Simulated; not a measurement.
Results of a calculation; reference values are marked as such.
Question: Ionisation of Lr, [Rn] 5f14 7s2 7p1, to Lr+, [Rn] 5f14 7s2, under several functionals. Dirac Kohn-Sham, spin-unpolarised, spherical densities, finite nucleus; open shells are shared between the two j in proportion to 2j + 1; a radial shooting solver on a logarithmic mesh with Libxc functionals. Known Delta-SCF values: LDA (Slater exchange, Perdew-Zunger correlation) 4.148 eV. What does SOGGA give, and what is its highest occupied eigenvalue?

Answer: 3.931 eV by Delta-SCF; the 7p3/2 eigenvalue is -1.582 eV. NIST: 4.96 eV (measured).

Beside tabulated values, note that spin-unpolarised runs miss the spin-polarisation part of the exchange energy of open shells.

Timing: 10 timed runs behind this took 0.21 to 0.34 s of wall time each (median 0.31 s), on one thread (processor not recorded).
